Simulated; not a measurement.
Input:
A basis named .json is the Basis Set Exchange file of that set.

Input:
```yaml
crystal:
  periodic: [false, false, false]
  atoms:
    - {symbol: Sn, position_ang: [-0.00000000, -0.00000000, -0.03464737]}
    - {symbol: H, position_ang: [0.00000000, 0.00000000, 1.73236848]}
basis:
  gaussian:
    orbitals: def2-TZVPPD.json
    fitting: {mean_field: def2-universal-jkfit, correlation: def2-TZVPPD-RIFIT.json}
total_charge: 1
magnetization: {spin_polarized: false}
correlation: {method: mp2, electrons: outside_noble_gas}
```

Question: What final total energy does it print?

Answer: -213.71497 Eh (RI-MP2/def2-TZVPPD). The basis has 73 functions.
